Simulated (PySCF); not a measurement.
**Dipole moment and polarisability of `C=C/C(=C/C(=O)Cl)OC`**

Species: C₆H₇ClO₂.
SMILES with atom numbers: `[CH2:1]=[CH:2]/[C:3](=[CH:4]/[C:5](=[O:6])[Cl:7])[O:8][CH3:9]` (hydrogens: H10, H11 on C1; H12 on C2; H13 on C4; H14, H15, H16 on C9)

Geometry (GFN2-xTB, Å), atoms numbered from 1 in this order:
```xyz
16
C6H7ClO2 angstrom
C      2.2497    0.2461   -1.6213
C      1.3583   -0.6069   -1.1294
C      0.3073   -0.2306   -0.1796
C     -0.6330   -1.1721    0.1341
C     -1.6291   -1.1605    1.1607
O     -1.6981   -0.5652    2.1942
Cl    -2.9176   -2.3579    0.7922
O      0.3997    1.0366    0.2121
C     -0.6663    1.6942    0.8648
H      2.2370    1.2875   -1.3491
H      3.0154   -0.0726   -2.3066
H      1.3762   -1.6494   -1.4094
H     -0.6050   -2.0809   -0.4471
H     -0.4036    2.7512    0.8562
H     -0.7948    1.3501    1.8929
H     -1.6038    1.5393    0.3238
```

Level: wB97X-D/def2-SVPD (PySCF), static field, nuclei fixed, core orbitals frozen in the response. The polarisability tensor in these axes (au):

```
x   121.58  30.12 -31.58
y    30.12 102.28  -3.62
z   -31.58  -3.62  89.83
```

Q: Diagonalise the tensor; give its mean and Δα, where Δα² is half the sum of the squared differences of the eigenvalues.

A: Principal values 64.54, 93.39 and 155.75 au; mean 104.56 au = 15.49 Å³ = 17.24 × 10⁻⁴⁰ C²·m²/J; Δα = 80.75 au (77 % of the mean).

Q: What is the dipole moment, and where does it point?

A: (2.65, 1.69, -2.55) D, 4.05 D in size, pointing from the negative to the positive side. Measured along this direction, the outermost atoms are Cl7 at the negative end and H11 at the positive end.

Q: Along which axes do the principal values lie, and how far do the nuclei extend along each?

A: Largest value along (0.79, 0.47, -0.40), where the nuclei span 6.98 Å; middle along (-0.16, 0.78, 0.60), 5.09 Å; least along (0.60, -0.41, 0.69), 2.10 Å. The response follows the extents in order.

Q: What would n − 1 = 2πNα be for an ideal gas of these molecules at 273.15 K and 1 atm, electronic part alone?

A: N = p/kT = 2.6868 × 10¹⁹ cm⁻³, so n − 1 = 2π × N × 15.49 × 10⁻²⁴ cm³ = 2616 × 10⁻⁶ at long wavelengths, for an ideal gas.

Q: Orientational against electronic polarisability at 500 K (dilute gas, rigid molecules)?

A: In Gaussian units μ²/3kT = 79.12 Å³ against 15.49 Å³, a ratio of 5.11; the Debye molar polarisation (4π/3)N_A(α + μ²/3kT) is 238.7 cm³/mol, leaving out the vibrational part.

Q: What depolarisation ratio follows for Rayleigh scattering of linearly polarised light, taking the static tensor?

A: ρ = 3Δα²/(45ᾱ² + 4Δα²) = 19559.8/(491991 + 26079.7) = 0.0378.

Geometry: GFN2-xTB, one conformer, isolated molecule.

Run time: the TDDFT wB97X-D/def2-SVPD run behind this (16 atoms in its input) needed 55 s of wall time on one thread of Arm Neoverse V2, with a peak memory of 1.1 GiB. The host was shared, so the time is rough.
